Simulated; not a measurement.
The francium ion Fr4+, configuration [Hg] 6p3. Method: scalar-relativistic Kohn-Sham, PBEsol, spin-polarised, spherical densities, point nucleus; open shells are filled with parallel spins first (spin-orbit coupling, left out, can overturn this in heavy ions); computed with a radial shooting solver on a logarithmic mesh with Libxc functionals.

Local quantities along the radius. ELF = 1/(1 + alpha^2) is the electron localisation function; alpha = (tau - tau_W)/tau_unif compares the Pauli kinetic energy density with that of the uniform gas (summed over spins); 4 pi r^2 rho is in e/bohr; r v_xc is r times the local exchange-correlation potential of spin up (hartree bohr); -r V(r) is the screened charge that the Kohn-Sham potential of spin up presents (atomic units). tau is taken from the large components.

r (bohr),ELF,alpha,4 pi r^2 rho,r v_xc,-r V(r)
0.0008933,1.000,0.02072,14.29,-0.1296,86.51
0.00104,1.000,0.02185,17.60,-0.1402,86.42
0.001201,0.999,0.02316,21.37,-0.1518,86.32
0.001398,0.999,0.02485,26.09,-0.1659,86.20
0.001615,0.999,0.02682,31.35,-0.1810,86.07
0.00188,0.999,0.02942,37.82,-0.1988,85.91
0.002171,0.999,0.03252,44.86,-0.2174,85.73
0.002527,0.999,0.03669,53.24,-0.2390,85.52
0.002919,0.998,0.04180,62.04,-0.2611,85.28
0.003398,0.998,0.04890,72.06,-0.2861,85.00
0.003924,0.997,0.05791,82.00,-0.3111,84.69
0.004532,0.995,0.07014,92.01,-0.3370,84.34
0.005276,0.992,0.08821,102.1,-0.3650,83.91
0.006093,0.987,0.1127,110.6,-0.3913,83.46
0.007093,0.978,0.1509,117.7,-0.4183,82.91
0.008192,0.960,0.2052,122.0,-0.4422,82.32
0.009537,0.921,0.2931,123.6,-0.4647,81.61
0.01101,0.850,0.4209,122.2,-0.4828,80.86
0.01282,0.721,0.6223,118.4,-0.4984,79.96
0.01481,0.562,0.8830,113.7,-0.5107,79.00
0.01724,0.415,1.188,109.8,-0.5237,77.87
0.01991,0.342,1.388,109.3,-0.5420,76.68
0.02318,0.348,1.369,114.3,-0.5775,75.28
0.02677,0.428,1.156,124.8,-0.6314,73.83
0.03091,0.554,0.8965,139.4,-0.6986,72.22
0.03599,0.676,0.6925,155.3,-0.7707,70.35
0.04156,0.737,0.5981,165.8,-0.8294,68.41
0.04838,0.731,0.6070,167.3,-0.8733,66.17
0.05588,0.649,0.7356,158.9,-0.8941,63.86
0.06505,0.492,1.016,144.5,-0.8986,61.24
0.07512,0.370,1.306,133.9,-0.9049,58.57
0.08746,0.367,1.314,133.9,-0.9523,55.59
0.101,0.487,1.025,144.5,-1.047,52.63
0.1176,0.644,0.7442,157.3,-1.152,49.35
0.1358,0.709,0.6405,157.9,-1.217,46.12
0.1568,0.657,0.7225,141.7,-1.224,42.79
0.1826,0.460,1.082,114.8,-1.179,39.20
0.2108,0.304,1.512,96.53,-1.141,35.75
0.2455,0.361,1.330,95.88,-1.225,32.17
0.2835,0.566,0.8756,106.3,-1.359,28.81
0.33,0.704,0.6490,110.9,-1.467,25.38
0.3811,0.704,0.6492,98.75,-1.482,22.33
0.4437,0.576,0.8578,73.67,-1.403,19.40
0.5124,0.386,1.260,51.37,-1.286,16.91
0.5965,0.319,1.462,38.07,-1.224,14.58
0.6889,0.455,1.094,33.45,-1.268,12.67
0.802,0.632,0.7630,30.26,-1.312,10.88
0.9262,0.660,0.7185,25.18,-1.298,9.402
1.07,0.571,0.8666,18.69,-1.230,8.161
1.245,0.439,1.130,12.62,-1.143,7.122
1.438,0.398,1.229,8.683,-1.102,6.399
1.674,0.498,1.004,6.054,-1.104,5.870
1.934,0.650,0.7333,4.229,-1.088,5.507
2.251,0.733,0.6035,2.594,-1.006,5.197
2.6,0.699,0.6561,1.369,-0.8317,4.909
3.026,0.521,0.9583,0.5502,-0.6045,4.628
3.495,0.249,1.738,0.1804,-0.4911,4.497
4.069,0.056,4.108,0.04108,-0.4210,4.422
4.699,0.007,11.76,0.007205,-0.2906,4.291
5.471,0.000,47.29,0.0007564,-0.1521,4.152

On this mesh the ELF has minima near r = 0.020, 0.087, 0.21, 0.60, 1.4 bohr, which separate the shells, and maxima near 0.042 (0.74), 0.14 (0.71), 0.33 (0.70), 0.93 (0.66), 2.3 (0.73).

The calculation behind this took 0.36 s of wall time on one thread (processor not recorded).
